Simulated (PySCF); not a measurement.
All values below come from TPSSh-D3(BJ)/def2-TZVP // BP86-D3(BJ)/def2-SVP (PySCF). All species are isolated molecules in the gas phase. One relaxed conformer stands for a flexible species; it need not be the lowest. 

Reference species: [Zn(CH3)(N(CH3)2)] (neutral, multiplicity 1).

```
Property                                  Result
----------------------------------------  ------
coordination number                            2
charge on the central atom (meta-Löwdin)  1.07 e
```

Changed species: [Zn(CH3)2] (0 of 2 CH3 replaced by N(CH3)2; the reference has 1 of 2 CH3 replaced by N(CH3)2).

**Question.** Predict the effect on the coordination number and charge on the central atom (meta-Löwdin).

**Answer.** the coordination number hardly moves; the charge on the central atom (meta-Löwdin) falls by 0.03 e, to 1.04 e.
